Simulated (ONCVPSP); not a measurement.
**Pseudopotential generation for francium: ONCV, PW91, non-relativistic.**

* Element: francium (Fr)
* Generator: ONCVPSP 4.0.1
* Type: optimised norm-conserving Vanderbilt (ONCV)
* Functional: PW91
* Relativity: non-relativistic
* Frozen core: [Xe] 4f14 5d10
* Valence charge: 9
* Reference configuration: 6s2 6p6 7s1
* Partial waves: 6s+7s: rc 3.60 bohr, ncon 5, nbas 9, qcut 4.1 1/bohr, 2 projectors; 6p: rc 3.60 bohr, ncon 4, nbas 9, qcut 3.8 1/bohr, 2 projectors, debl 0.8 Ha; d scattering state at 0.06 Ha: rc 3.65 bohr, ncon 4, nbas 7, qcut 2.5 1/bohr, 2 projectors, debl 0.7 Ha
* Local potential: polynomial inside 2.75 bohr (lpopt 3, dvloc0 0 Ha)
* Core correction: Teter function fitted to the true core (icmod 2), fcfact 0.55

In the d channel the program set the typed energies aside and used 0.050, 0.750 Ha.

All-electron outer shells of the reference configuration (PW91, non-relativistic, ld1.x):

```json
{"shell": "6s", "level (eV)": "-22.82", "outermost node (bohr)": "0.99", "outermost maximum (bohr)": "1.77"}
{"shell": "6p", "level (eV)": "-12.64", "outermost node (bohr)": "1.05", "outermost maximum (bohr)": "2.01"}
{"shell": "7s", "level (eV)": "-1.95", "outermost node (bohr)": "2.38", "outermost maximum (bohr)": "5.25"}
```

Task: Does the generator finish with these settings?

Result: Yes, a potential is produced and its reference levels are reproduced.

Task: Estimate the cutoffs (Ha) at which the residual kinetic energy of the hardest occupied pseudo-wave falls to 1 and 0.1 mHa per electron.

Result: 5.0 Ha and 6.2 Ha.

Task: What does a ghost test show?

Result: No bound ghost flagged; GHOST(+) flagged for s at 107.2 eV.

Task: Which valence shell sets the plane-wave cutoff?

Result: 6s: 5 Ha for 1 mHa per electron, against 4 Ha for 7s.

Task: Tests: 6s2 6p6 7s0; 6s2 6p6 7s0.5; 6s2 6p6 7s0 7p1; 6s2 6p6 6d0.5 7s0.5. Which has the largest error in its energy relative to the reference configuration, and how large is it?

Result: 6s2 6p6 6d0.5 7s0.5, with -0.5 meV (all-electron minus pseudo) on +0.58 eV.

The ONCVPSP run behind this took 5.8 s (wall time) on one thread (processor not recorded).
